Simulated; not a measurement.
Input:

Input:
```yaml
crystal:
  periodic: [false, false, false]
  atoms:
    - {symbol: C, position_ang: [2.22242757, -0.11295568, 0.59834966]}
    - {symbol: Si, position_ang: [0.72902125, 0.73914155, -0.24555323]}
    - {symbol: B, position_ang: [-1.10996466, -0.19951383, -0.15315773]}
    - {symbol: O, position_ang: [-2.16051410, 0.30209352, -0.69113380]}
    - {symbol: O, position_ang: [-1.02771962, -1.43846452, 0.57184791]}
    - {symbol: H, position_ang: [2.37830401, -1.10543917, 0.16749041]}
    - {symbol: H, position_ang: [3.15215896, 0.45503473, 0.49845091]}
    - {symbol: H, position_ang: [2.01891568, -0.25412109, 1.66306364]}
    - {symbol: H, position_ang: [1.18647520, 0.99072957, -1.65726339]}
    - {symbol: H, position_ang: [0.70703256, 2.12643199, 0.33790879]}
    - {symbol: H, position_ang: [-1.92805628, -1.79434646, 0.55807275]}
basis:
  gaussian:
    orbitals: def2-TZVPD
hamiltonian:
  xc: {name: CAM-B3LYP}
total_charge: -1
output: {forces: true}
```

Question: Predict the final energy.

Answer: -506.67137 Eh (CAM-B3LYP/def2-TZVPD). The basis has 251 functions.
